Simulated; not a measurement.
The gradient vanishes at this geometry of C2H6Al, reached from a start meant as Al(Me)2 (point group Cs).

```xyz
9

Al     1.1074    -0.3149    -1.3130
C      0.3714     0.2568     0.3737
H      2.6410    -0.0760    -1.6229
H      1.0189     0.7417     1.1064
H      0.1561    -1.0187    -2.3667
C     -1.0393     0.1224     0.8442
H     -1.6921    -0.3628     0.1162
H     -1.4718     1.1038     1.0830
H     -1.0917    -0.4523     1.7792
```
Charge 0, spin multiplicity 2.

**Question.** Minimum or saddle, according to B3LYP (VWN5)/def2-TZVP, unrestricted as run?

**Answer.** Minimum. Modes (cm⁻¹): 148, 193, 205, 516, 552, 622, 636, 791, 937, 971, 1104, 1290, 1384, 1473, 1481, 1916, 1925, 2971, 2998, 3070, 3088. Another start of this set ends 94.4 kJ/mol lower at this level (the intended structure, SMILES [CH3][Al][CH3]; C2v). At this point <S²> = 0.75.
